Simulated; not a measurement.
Geometry optimisation, RKS BHLYP/6-31G* in the program.

input.yaml

```yaml
crystal:
  periodic: [false, false, false]
  atoms:
    - { symbol: Li, position_ang: [-0.22605, -2.1713, 0.72126] }
    - { symbol: C, position_ang: [-0.61157, -0.37414, 0.32259] }
    - { symbol: O, position_ang: [-1.54119, 0.67906, 0.34511] }
    - { symbol: C, position_ang: [0.58552, -0.05056, -0.19045] }
    - { symbol: O, position_ang: [0.94217, 1.20309, -0.67733] }
    - { symbol: H, position_ang: [-2.36188, 0.35605, 0.72019] }
    - { symbol: H, position_ang: [1.36819, -0.81993, -0.24197] }
    - { symbol: H, position_ang: [1.84481, 1.17775, -0.99941] }
basis:
  gaussian: { orbitals: "6-31G*" }
hamiltonian:
  xc: { name: BHLYP }
relax:
  f_tol: 0.02
  max_steps: 50
```

Launched with:

```bash
$ dft run input.yaml --threads 1 --pin off --max-ram 2048MiB --backend cpu --events-out ev --progress --plain --runs-dir out
```

Task: Where does it end, and by what steps?

Result: The run converged. The force dipped under the threshold on the way, but the program's further checks kept it going. After 36 steps the energy has fallen by 0.382 eV; H8 moved furthest, 1.34 Å.

```csv
step,energy less start (eV),largest force component (eV/Å),accepted
0,0.0000,1.067,yes
2,-0.0374,0.066,yes
4,-0.0411,0.158,yes
6,-0.0451,0.041,yes
8,-0.0452,0.005,yes
10,-0.0454,0.030,yes
12,-0.0469,0.136,yes
14,-0.0151,1.408,no
16,-0.0594,0.209,yes
18,-0.0651,0.152,yes
20,-0.0739,0.580,yes
22,-0.1044,0.571,yes
24,-0.1746,0.799,yes
26,-0.2186,0.454,yes
28,-0.3187,0.463,yes
30,-0.3550,0.333,yes
32,-0.3772,0.200,yes
34,-0.3823,0.042,yes
36,-0.3823,0.013,yes
```

```xyz
8
Properties=species:S:1:pos:R:3
Li -0.143 -2.148 0.794
C -0.538 -0.387 0.274
O -1.275 0.767 0.056
C 0.744 -0.235 -0.107
O 1.303 0.890 -0.647
H -2.168 0.602 0.342
H 1.489 -1.021 -0.021
H 0.589 1.532 -0.691
```

Whether the end is a true minimum wasn't checked by a vibrational analysis.

The run took 2.4 min on 1 thread of Intel(R) Xeon(R) Processor @ 2.70GHz, with other jobs on the host, peak memory 0.16 GiB.
